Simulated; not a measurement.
Q: Coulomb parameter of the 3d shell of the nickel ion Ni3+ in the model configuration [Ar] 3d5.5 4p1.5, as a second difference U = [E(n + 0.25) + E(n - 0.25) - 2 E(n)] / (0.25)^2 with all orbitals relaxed. "Bare": the charge of the atom changes with n. "Screened": the 4p shell takes up the change at fixed total charge, which measures U(3d,3d) + U(4p,4p) - 2 U(3d,4p). All-electron calculation, scalar-relativistic Kohn-Sham, r2SCAN, spin-unpolarised, spherical densities, finite nucleus; meta-GGA in the generalised Kohn-Sham scheme; Fermi nuclear charge, rms radius 3.7757 fm. Program: a radial shooting solver on a logarithmic mesh with Libxc functionals. Estimate both.

A: U(bare) = 21.639 eV, U(screened by 4p) = 6.840 eV, against the Slater integral F0(3d,3d) = 30.170 eV with frozen orbitals.

Run times: 5 timed runs behind this took 0.08 to 0.09 s of wall time each (median 0.08 s), on one thread (processor not recorded).
